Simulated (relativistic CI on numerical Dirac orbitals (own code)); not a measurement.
**Electric-dipole lines of Md67+**

Computed by Dirac-Coulomb-Breit CI, KLI orbitals optimised for each configuration, model QED, unscaled Slater integrals (own radial code, finite nucleus).

Configurations in the expansion (outside the closed core [Ar] 3d10): 4s²4p⁴, 4s²4p³4d, 4s4p⁵, 4p⁶, 4s²4p³4f, 4s4p⁴4d, 4s4p⁴4f, 4s²4p²4d4f, 4s4p³4d², 4p⁵4d, 4p⁵4f, 4s4p³4f², 4s²4p³5s, 4p⁴4d4f, 4s²4p²4f5s, 4s²4p³5p, 4s4p³4d5s, 4p⁵5s, 4s²4p³5d, 4s4p⁴5s, 4s²4p³5f, 4s²4p³5g, 4s4p⁴5p, 4p⁴4f5s, 4s4p⁴5d, 4s²4p³6s, 4s4p⁴5f, 4s²4p²4d², 4s²4p4d³, 4s²4p4d²4f, 4s4p²4d³, 4s4p²4d²4f, 4s²4p4d²5s, 4s²4p²4f², 4s²4p4d4f², 4s²4p4f³, 4s4p²4d4f², 4s4p²4f³, 4s²4p4f²5s, 4s²4p²5s², 4s²4p4d5s², 4s²4p4f5s², 4s4p²4d5s², 4s4p²4f5s². Double excitations out of closed p, d and f shells are left out; levels of such configurations are missing from the list, as are those of other unlisted configurations, and high levels can miss mixing partners. These lack a partner that the ground configuration has and come out too high: 4s²4p³5p, 4s²4p³5d, 4s4p⁴5s, 4s²4p³5f, 4s²4p³5g.

```tsv
λ vac (nm)	Lower	Upper	A (s⁻¹)	E lower (Ry)	E upper (Ry)
1.5391	4s²4p³4d ³F°3 [6]	4s²4p²4d² ³F3 [97]	2.07e+13	19.133	78.342
1.5405	4s²4p³4d ³F°3 [6]	4s²4p²4d² ³D2 [93]	1.83e+13	19.133	78.286
1.5419	4s²4p³4d ³D°3 [9]	4s²4p²4d² ³P2 [143]	1.95e+13	27.938	87.040
1.5429	4s²4p³4d ³D°2 [3]	4s²4p²4d² ³F2 [88]	1.09e+13	18.645	77.707
1.5436	4s²4p³4d ³F°4 [7]	4s²4p²4d² ³D3 [130]	2.05e+13	26.201	85.236
1.5450	4s²4p²4d² ¹G4 [16]	4s²4p4d³ ¹F°3 [296]	1.64e+13	46.020	105.001
1.5467	4s²4p³4f ³G4 [22]	4s²4p²4d4f ³G°4 [348]	1.61e+13	48.834	107.750
1.5491	4s²4p³4f ³G5 [23]	4s²4p²4d4f ³F°4 [363]	2.04e+13	50.434	109.258
1.5510	4s²4p⁴ ³P2 [1]	4s²4p³4d ³P°1 [40]	2.25e+13	0.000	58.752
1.5555	4s²4p³4d ³F°4 [7]	4s²4p²4d² ³F4 [125]	1.78e+13	26.201	84.786
1.5571	4s²4p⁴ ³P2 [1]	4s²4p³4d ³D°2 [39]	1.90e+13	0.000	58.524
1.5581	4s²4p³4d ³F°4 [7]	4s²4p²4d² ³G5 [124]	1.58e+13	26.201	84.687
1.5585	4s²4p⁴ ¹S0 [2]	4s²4p³4d ³D°1 [41]	1.86e+13	1.038	59.510
1.5622	4s²4p³4d ³D°2 [8]	4s²4p²4d² ¹F3 [128]	1.37e+13	26.764	85.095
1.5631	4s²4p⁴ ³P2 [1]	4s²4p³4d ³D°3 [38]	1.55e+13	0.000	58.299
1.5707	4s²4p³4f ³G5 [23]	4s²4p²4d4f ³H°6 [356]	1.39e+13	50.434	108.450
1.7307	4s²4p²4d² ³F2 [12]	4s4p³4d² ³G°3 [172]	1.19e+13	37.835	90.487
3.0681	4s²4p³4d ³F°3 [6]	4s²4p³4f ³G4 [22]	2.11e+12	19.133	48.834
3.2617	4s²4p⁴ ³P2 [1]	4s²4p³4d ³D°3 [9]	2.21e+12	0.000	27.938
3.3953	4s²4p³4d ³D°3 [9]	4s²4p²4d² ³F4 [29]	2.28e+12	27.938	54.777
```

Terms are leading LS components. Brackets give the number of a level in order of energy, since labels repeat. The list gives strong lines, with weight on those to low levels, without lines whose two gauges differ by over a factor of 2.5, among the lowest 400 of 11239 levels, so that lines to higher ones, which can be the strongest, are missing. Levels whose partners in the same complex of configurations lie outside the list can be far off, and so can their lines. Rates are taken at the computed energies, electric ones in the length gauge.

At this charge energies of transitions that change n are usually good to better than 1 %, and those within a shell (Δn = 0) to a few per cent.

LS names give the leading component of a level, which can be under half, so a name can repeat, a term be missing and a line seem to break the LS rules.

Timing: the calculation behind this took 28 s of wall time on one thread of Arm Neoverse V2. The host was shared with other jobs, which can slow a run.
